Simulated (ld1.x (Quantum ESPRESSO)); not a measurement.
# Ranking TM potentials for Am (Z = 95)

All share these settings but for the change named:

ld1.x (Quantum ESPRESSO) 7.5 input, shortened:

```
&input
   title='Am', zed=95., rel=1, dft='PZ', iswitch=3,
   config='[Rn] 5f6 6d1 6f-2 7s1.75 7p0.25'
 /
 &inputp
   pseudotype=2, tm=.true., lloc=-1, rcloc=3.80,
   nlcc=.true., rcore=2.85
 /
4
7S  1  0   1.75   0.00  3.40  3.40  0.0
7P  2  1   0.25   0.00  4.20  4.20  0.0
6D  3  2   1.00   0.00  3.20  3.20  0.0
6F  4  3  -2.00   0.45  3.80  3.80  0.0
 &test
   configts(1)='6d1 7s1.75 7p0.25'
 /
```

Test errors are all-electron minus pseudo excitation energies from the reference, over 6d1 7s2 7p0; 6d1 7s1 7p0; 6d1 7s0 7p0; 6d0 7s2 7p1; 6d0 7s2 7p0; 6d1 7s1 7p1; 6d2 7s0 7p0. None of these files shows a bound ghost.

The base gives 101.3 meV.

Of 8 variants that were run, those that failed, showed a ghost or another fault, or gave nearly equal values are left out.

A variant can come out equal or close to the base, since the largest error may sit in a test that the change hardly touches while other tests move.

(1) Rank these variants by their largest absolute test error, smallest first.
A. local potential all-electron potential smoothed inside 4.60 bohr (lloc = -1)
B. wave 7s (bound): rc 3.40 bohr becomes 7s (bound): rc 4.50 bohr
C. wave 7p (bound): rc 4.20 bohr becomes 7p (bound): rc 3.32 bohr

## Answers

(1) C (103.8 meV), A (125.7 meV), B (161.3 meV).

Time and hardware: 4 timed runs behind this took 3.6 to 5 s of wall time each, on one thread (processor not recorded).
